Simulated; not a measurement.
Reactions of C₃H₁₀BN (`CCB(C)N`).

Gas-phase electronic energies from the program, PBE0-D4/def2-TZVP geometries. CCSD(T)/CBS is the MP2 limit (def2-TZVPP, def2-QZVPP) plus CCSD(T) − MP2 in def2-TZVPP, frozen cores. This one scheme is used for every species, atoms too. For atomizations the MP2-based limit and the directly extrapolated one differ by several kJ/mol either way, and by 10 to 25 for some Ge, Se and Sn compounds, so smaller differences from it don't rank the levels. DFT in def2-TZVPP. No spin–orbit coupling; open shells (•) take unrestricted orbitals. Spin–orbit coupling would lower the free atoms: a little for B, C. Each species was taken in one conformer, which may not be the lowest.

```csv
reaction,CCSD(T)/CBS(def2) (eV)
`CCB(C)N` → `[CH2]B(C)N`• + `[CH3]`•,?
`CCB(C)N` → `CC[B]N`• + `[CH3]`•,4.71
`CCB(C)N` + H–F → `CCB(N)F` + CH₄,-1.44
`CCB(C)N` → `CBCNC`,2.48
`CCB(C)N` → B• + 3 C• + 10 H• + N•,60.79
`CCB(C)N` → `CBN` + `C=C`,1.44
`CCB(C)N` + H–F → `CCB(C)F` + NH₃,-0.21
`CCB(C)N` + H₂O → `CCB(N)O` + CH₄,-1.15
`CCB(C)N` + `CC(N)O` → `COC(C)N` + `CB(C)N`,?
`CCB(C)N` + H₂S → `CCB(N)S` + CH₄,?
```

Q: Fill in the missing values. (An estimate is asked.)

A: the program gave: `CCB(C)N` → `[CH2]B(C)N`• + `[CH3]`•: +3.85 eV; `CCB(C)N` + `CC(N)O` → `COC(C)N` + `CB(C)N`: +0.35 eV; `CCB(C)N` + H₂S → `CCB(N)S` + CH₄: -0.75 eV.

Largest T1 diagnostic: 0.014, for B•.

Wall-clock times of runs on species here (2 to 15 atoms): PBE0-D4/def2-TZVPP single point (19 runs), 0.15 to 3.4 s each; PBE0-D4/def2-TZVP vibrational analysis (19 runs), 0.8 s to 3.7 min each. They ran on 2 to 4 threads of various AMD EPYC, Arm Neoverse and Intel Xeon processors (where recorded). Some hosts were shared, so the times are rough. The program was a development build.
